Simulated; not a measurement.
The first iterations of a band of CH3Cl2Ga + H2 (9 atoms, charge 0, multiplicity 1).

The calculation used an electronic-structure code, RKS r2SCAN/def2-SVP.

- movable images: 9
- climbing image: yes
- spring: 5.0 eV/Å²
- optimiser: quadratic models (default)
- start path: straight line
- force threshold: 0.05 eV/Å
- iteration limit: 60
- end points: relaxed

Image 0:

```xyz
9
Properties=species:S:1:pos:R:3
Ga 0.020 0.074 0.378
C 0.023 0.357 2.297
H -0.915 -0.010 2.739
H 0.881 -0.152 2.758
H 0.107 1.436 2.500
Cl 1.826 -0.142 -0.770
Cl -1.774 0.145 -0.810
H -0.659 -2.381 0.519
H 0.061 -2.486 0.742
```

Image 10:

```xyz
9
Properties=species:S:1:pos:R:3
Ga -0.245 -0.532 -0.490
C 0.119 -0.354 2.513
H -0.809 0.210 2.664
H 0.641 -0.491 3.470
H 0.789 0.204 1.840
Cl 1.455 0.679 -0.991
Cl -2.082 0.550 -0.274
H -0.185 -2.072 -0.487
H -0.113 -1.352 2.111
```

| iteration | highest image above the first end (eV) | largest band force component (eV/Å) |
| --- | --- | --- |
| 1 | 5.530 | 10.156 |
| 2 | 2.533 | 3.220 |

Question: Does the band converge within its limit, and where does its top end?

Answer: The forces met the threshold. It ended after 8 iterations with the highest image 1.724 eV above the first end. The order of the stationary point at the top wasn't checked. The orbitals stay closed-shell, which can raise the energy where a bond breaks towards radicals; this wasn't checked here.

Time of the run: 3.1 min on 4 threads of Arm Neoverse V1 (shared host), peak memory 0.19 GiB.
